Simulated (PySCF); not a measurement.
Isomers of C7H12BN, mass 121.106 u with the commonest isotopes. Computed with PBE0-D3(BJ)/def2-SVP geometry optimisation, gas phase (PySCF 2.14.0). One conformer each, none proved a minimum here; rigid rotors.

Problem. Order these by rotational constant B, smallest first.
A. `[N:1]#[C:2][CH2:3][B:4]1[CH2:5][CH2:6][CH2:7][CH2:8][CH2:9]1` with C2–C3–B4–C5 -12°, C3–B4–C5–C6 -160°, B4–C5–C6–C7 -40°, C5–C6–C7–C8 59°, C6–C7–C8–C9 -60°
B. `[BH2:1][c:2]1[cH:3][cH:4][cH:5][n:6]1[CH:7]([CH3:8])[CH3:9]` with C5–N6–C7–C8 62°
C. `[CH3:1][C:2]#[C:3][BH2-:4][N+:5]#[C:6][CH2:7][CH2:8][CH3:9]` with C6–C7–C8–C9 180°
D. `[CH:1]#[C:2][B:3]([NH2:4])[CH:5]1[CH2:6][CH2:7][CH2:8][CH2:9]1` with C2–B3–C5–C6 63°, B3–C5–C6–C7 -164°, C5–C6–C7–C8 24°, C6–C7–C8–C9 2°, C7–C8–C9–C5 -27°
E. `[CH3:1][CH:2]([CH3:3])[N:4]1[BH:5][CH:6]=[CH:7][CH:8]=[CH:9]1` with C1–C2–N4–B5 118°
F. `[CH3:1][C:2]#[C:3][B@@H-:4]([CH2:5][CH3:6])[N+:7]#[C:8][CH3:9]` with C3–B4–C5–C6 180°
G. `[CH3:1][C@@H:2]1[CH2:3][CH2:4][CH2:5][CH2:6][B:7]1[C:8]#[N:9]` with C1–C2–C3–C4 -176°, C2–C3–C4–C5 60°, C3–C4–C5–C6 -59°, C4–C5–C6–B7 40°

Solution. C (564.3 MHz), F (861.0 MHz), A (912.7 MHz), D (1029 MHz), E (1104 MHz), G (1268 MHz), B (1362 MHz).

Problem. Order these by dipole moment, largest first.
A. `[N:1]#[C:2][CH2:3][B:4]1[CH2:5][CH2:6][CH2:7][CH2:8][CH2:9]1` with C2–C3–B4–C5 -12°, C3–B4–C5–C6 -160°, B4–C5–C6–C7 -40°, C5–C6–C7–C8 59°, C6–C7–C8–C9 -60°
B. `[CH3:1][C@@H:2]1[CH2:3][CH2:4][CH2:5][CH2:6][B:7]1[C:8]#[N:9]` with C1–C2–C3–C4 -176°, C2–C3–C4–C5 60°, C3–C4–C5–C6 -59°, C4–C5–C6–B7 40°
C. `[CH3:1][C:2]#[C:3][BH2-:4][N+:5]#[C:6][CH2:7][CH2:8][CH3:9]` with C6–C7–C8–C9 180°
D. `[BH2:1][c:2]1[cH:3][cH:4][cH:5][n:6]1[CH:7]([CH3:8])[CH3:9]` with C5–N6–C7–C8 62°
E. `[CH3:1][C:2]#[C:3][B@@H-:4]([CH2:5][CH3:6])[N+:7]#[C:8][CH3:9]` with C3–B4–C5–C6 180°
F. `[CH3:1][CH:2]([CH3:3])[N:4]1[BH:5][CH:6]=[CH:7][CH:8]=[CH:9]1` with C1–C2–N4–B5 118°
G. `[CH:1]#[C:2][B:3]([NH2:4])[CH:5]1[CH2:6][CH2:7][CH2:8][CH2:9]1` with C2–B3–C5–C6 63°, B3–C5–C6–C7 -164°, C5–C6–C7–C8 24°, C6–C7–C8–C9 2°, C7–C8–C9–C5 -27°

Solution. C (8.00 D), E (7.20 D), A (4.18 D), B (3.72 D), D (2.88 D), F (2.43 D), G (1.72 D).

Problem. Order these by rotational constant C, largest first.
A. `[CH3:1][CH:2]([CH3:3])[N:4]1[BH:5][CH:6]=[CH:7][CH:8]=[CH:9]1` with C1–C2–N4–B5 118°
B. `[BH2:1][c:2]1[cH:3][cH:4][cH:5][n:6]1[CH:7]([CH3:8])[CH3:9]` with C5–N6–C7–C8 62°
C. `[CH3:1][CH:2]1[CH2:3][CH2:4][B:5]([C:6]#[N:7])[CH2:8][CH2:9]1` with C1–C2–C3–C4 176°, C2–C3–C4–B5 40°, C3–C4–B5–C6 166°, C4–B5–C8–C9 20°
D. `[CH3:1][C:2]#[C:3][BH2-:4][N+:5]#[C:6][CH2:7][CH2:8][CH3:9]` with C6–C7–C8–C9 180°
E. `[CH:1]#[C:2][B:3]([NH2:4])[CH:5]1[CH2:6][CH2:7][CH2:8][CH2:9]1` with C2–B3–C5–C6 63°, B3–C5–C6–C7 -164°, C5–C6–C7–C8 24°, C6–C7–C8–C9 2°, C7–C8–C9–C5 -27°
F. `[CH3:1][C@@H:2]1[CH2:3][CH2:4][CH2:5][CH2:6][B:7]1[C:8]#[N:9]` with C1–C2–C3–C4 -176°, C2–C3–C4–C5 60°, C3–C4–C5–C6 -59°, C4–C5–C6–B7 40°
G. `[CH3:1][C:2]#[C:3][B@@H-:4]([CH2:5][CH3:6])[N+:7]#[C:8][CH3:9]` with C3–B4–C5–C6 180°

Solution. B (1097 MHz), A (1012 MHz), E (909.3 MHz), F (866.9 MHz), C (748.7 MHz), G (593.5 MHz), D (467.0 MHz).

| SMILES | point group | Ia (u·Å²) | Ib (u·Å²) | Ic (u·Å²) | κ | μa (D) | μb (D) | μc (D) |
| --- | --- | --- | --- | --- | --- | --- | --- | --- |
| C[C@@H]1CCCCB1C#N | C1 | 214.40 | 398.61 | 582.98 | -0.46 | 3.68 | 0.41 | 0.29 |
| Bc1cccn1C(C)C | Cs | 199.48 | 371.10 | 460.71 | -0.63 | 2.25 | 1.81 | 0.01 |
| CC#C[B@@H-](CC)[N+]#CC | C1 | 302.55 | 586.94 | 851.52 | -0.50 | 4.54 | 5.41 | 1.42 |
| CC(C)N1BC=CC=C1 | – | 150.97 | 457.94 | 499.14 | -0.92 | 1.87 | 1.55 | 0.03 |
| CC1CCB(C#N)CC1 | Cs | 124.37 | 576.91 | 675.00 | -0.92 | 3.77 | 0.00 | 0.27 |
| N#CCB1CCCCC1 | C1 | 147.78 | 553.74 | 672.87 | -0.88 | 3.48 | 2.29 | 0.36 |
| CC#C[BH2-][N+]#CCCC | Cs | 203.44 | 895.55 | 1082.24 | -0.90 | 7.58 | 2.56 | 0.02 |
| C#CB(N)C1CCCC1 | near Cs | 196.64 | 491.22 | 555.81 | -0.86 | 0.93 | 1.44 | 0.05 |

Run times: 8 timed runs behind this (PBE0-D3(BJ)/def2-SVP geometry optimisation; inputs of 21 atoms) took 54 s to 14 min of wall time each (median 3.5 min), on one thread of various Arm Neoverse and Intel Xeon processors. The hosts were shared with other jobs, which can slow a run.
